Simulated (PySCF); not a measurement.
Mapped SMILES: `[BH3-:1][PH+:2]([CH3:3])[CH3:4]` (H(Xn): hydrogen on atom n).

Computed data (PySCF 2.14): PBE0-D3(BJ)/def2-TZVP structure, B97-2/pcSseg-2 with gauge-including orbitals. Isolated molecule, one averaged value for each set of equivalent atoms, a single conformation, non-relativistic.

Shifts are taken against calculated references (same method and geometry level): ¹³C (σref 185.38), ¹H (σref 31.64) vs TMS; ¹¹B (σref 99.77) against BF3·OEt2; ³¹P (σref 317.21) vs H3PO4.

| atoms | nucleus | count | δ (ppm) |
| --- | --- | --- | --- |
| H(B1) | ¹H | 3 | ? |
| B1 | ¹¹B | 1 | -47.4 |
| H(P2) | ¹H | 1 | 5.00 |
| H(C3)/H(C4) | ¹H | 6 | 1.22 |
| P2 | ³¹P | 1 | ? |
| C3/C4 | ¹³C | 2 | 10.3 |

Estimate the values marked ?.

## Answers


- H(B1): 0.81 ppm, hydrogen on a boron bonded to P
- P2: -23.9 ppm, phosphorus bonded to 2 C, B, H

Hydrogens on boron are broadened and split by ¹¹B (spin 3/2, 80 %) and 10B (spin 3). Shifts are as computed. Against solution values, carbons near 30 ppm lie about +3 ppm off and those near 130 ppm about +7 ppm. Of 1211 compounds with measured shifts, 218 miss one by over three times the rms of a fit or turn the order of signals round; such compounds aren't used in these exercises. Experimental scales use liquid or dissolved standards, which lie at an offset from isolated H3PO4.

Time and hardware: the B97-2/pcSseg-2 NMR shielding run behind this (14 atoms in its input) took 29 s on one thread of Arm Neoverse V1, with a peak memory of 1.2 GiB. The host was shared with other jobs.
